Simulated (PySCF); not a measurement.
Someone meant to run CAMB3LYP/cc-pVDZ (PySCF) on CH4Si (SMILES C[SiH]), singlet, at a GFN2-xTB geometry.

PySCF was given this input:
```python
from pyscf import gto, scf, dft

mol = gto.Mole()
mol.atom = '''
    Si   -0.436453   -0.369776    0.504332
    H    -1.461164   -0.730070   -0.527126
    C     0.758781    0.589656   -0.644684
    H     1.626155    0.971946   -0.108889
    H     0.262478    1.443538   -1.107482
    H     1.130189   -0.046486   -1.449043
'''
mol.basis = 'cc-pvdz'
mol.charge = 0
mol.spin = 0
mol.verbose = 4
mol.build()

mf = dft.RKS(mol)
mf.xc = 'camb3lyp'
mf.omega = 0.6236
mf.kernel()
```

What the program printed (banner, timings and long lists left out):

```
PySCF version 2.14.0

[INPUT] verbose = 4
[INPUT] num. atoms = 6
[INPUT] num. electrons = 24
[INPUT] charge = 0
[INPUT] spin (= nelec alpha-beta = 2S) = 0
[INPUT] symmetry False subgroup None
[INPUT] Mole.unit = angstrom
[INPUT] Symbol           X                Y                Z      unit          X                Y                Z       unit  Magmom
[INPUT]  1 Si    -0.436453000000  -0.369776000000   0.504332000000 AA   -0.824776636245  -0.698775367437   0.953049355854 Bohr   0.0
[INPUT]  2 H     -1.461164000000  -0.730070000000  -0.527126000000 AA   -2.761199783074  -1.379632351761  -0.996123773137 Bohr   0.0
[INPUT]  3 C      0.758781000000   0.589656000000  -0.644684000000 AA    1.433888278524   1.114288347707  -1.218276196889 Bohr   0.0
[INPUT]  4 H      1.626155000000   0.971946000000  -0.108889000000 AA    3.072987586092   1.836711747867  -0.205770387978 Bohr   0.0
[INPUT]  5 H      0.262478000000   1.443538000000  -1.107482000000 AA    0.496011533724   2.727891470402  -2.092837667886 Bohr   0.0
[INPUT]  6 H      1.130189000000  -0.046486000000  -1.449043000000 AA    2.135747678996  -0.087845808627  -2.738294412718 Bohr   0.0

nuclear repulsion = 48.3341471646945
number of shells = 22
number of NR pGTOs = 95
number of NR cGTOs = 52
basis = cc-pvdz
ecp = {}

******** <class 'pyscf.dft.rks.RKS'> ********
method = RKS
initial guess = minao
damping factor = 0
level_shift factor = 0
DIIS = <class 'pyscf.scf.diis.CDIIS'>
diis_start_cycle = 1
diis_space = 8
diis_damp = 0
SCF conv_tol = 1e-09
SCF conv_tol_grad = None
SCF max_cycles = 50
direct_scf = True
direct_scf_tol = 1e-13
XC library pyscf.dft.libxc version 7.1.2
    S. Lehtola, C. Steigemann, M. J. T. Oliveira, and M. A. L. Marques,  SoftwareX 7, 1–5 (2018)
XC functionals = camb3lyp
    T. Yanai, D. P. Tew, and N. C. Handy,  Chem. Phys. Lett. 393, 51 (2004)
radial grids:
    Treutler-Ahlrichs [JCP 102, 346 (1995); DOI:10.1063/1.469408] (M4) radial grids

becke partition: Becke, JCP 88, 2547 (1988); DOI:10.1063/1.454033
pruning grids: <function nwchem_prune>
grids dens level: 3
symmetrized grids: False
atomic radii adjust function: <function treutler_atomic_radii_adjust>
small_rho_cutoff = 0
Set gradient conv threshold to 3.16228e-05
Initial guess from minao.
tot grids = 72536
init E= -329.759203550191
  HOMO = -0.22473983951331  LUMO = -0.104496446008367  gap/eV = 3.27199
cycle= 1 E= -329.876054730314  delta_E= -0.117  |g|= 0.228  |ddm|= 1.95
  HOMO = -0.284342918716581  LUMO = -0.0492200670209075  gap/eV = 6.39802
cycle= 2 E= -329.884735608797  delta_E= -0.00868  |g|= 0.161  |ddm|= 0.343
  HOMO = -0.285467275391877  LUMO = -0.044886475362321  gap/eV = 6.54654
cycle= 3 E= -329.89176811949  delta_E= -0.00703  |g|= 0.0208  |ddm|= 0.134
  HOMO = -0.282867978521515  LUMO = -0.0414849926999468  gap/eV = 6.56837
cycle= 4 E= -329.891933478274  delta_E= -0.000165  |g|= 0.00338  |ddm|= 0.0321
  HOMO = -0.284004324346847  LUMO = -0.0425518105503899  gap/eV = 6.57026
cycle= 5 E= -329.891938892521  delta_E= -5.41e-06  |g|= 0.000607  |ddm|= 0.00756
  HOMO = -0.283854847181378  LUMO = -0.0424401634316083  gap/eV = 6.56923
cycle= 6 E= -329.891939205874  delta_E= -3.13e-07  |g|= 0.000149  |ddm|= 0.00179
  HOMO = -0.28385810099379  LUMO = -0.042446366583885  gap/eV = 6.56915
cycle= 7 E= -329.891939223753  delta_E= -1.79e-08  |g|= 2.25e-05  |ddm|= 0.000485
  HOMO = -0.283858504671122  LUMO = -0.0424452670106321  gap/eV = 6.56919
cycle= 8 E= -329.891939224321  delta_E= -5.68e-10  |g|= 4.47e-06  |ddm|= 9.03e-05
  HOMO = -0.283858064226364  LUMO = -0.0424449852467697  gap/eV = 6.56918
Extra cycle  E= -329.891939224334  delta_E= -1.32e-11  |g|= 1.99e-06  |ddm|= 1.11e-05
converged SCF energy = -329.891939224334
```

Why isn't this the intended calculation, and what should change?

Omega was given in inverse ångström, but PySCF reads inverse bohr. The run ends without an error, but with the wrong result: -329.89194 Eh against -329.90783 Eh for the correct input (9.97 kcal/mol). Mend: drop the line or give bohr^-1.
```diff
 mf.xc = 'camb3lyp'
-mf.omega = 0.6236
 mf.kernel()
```
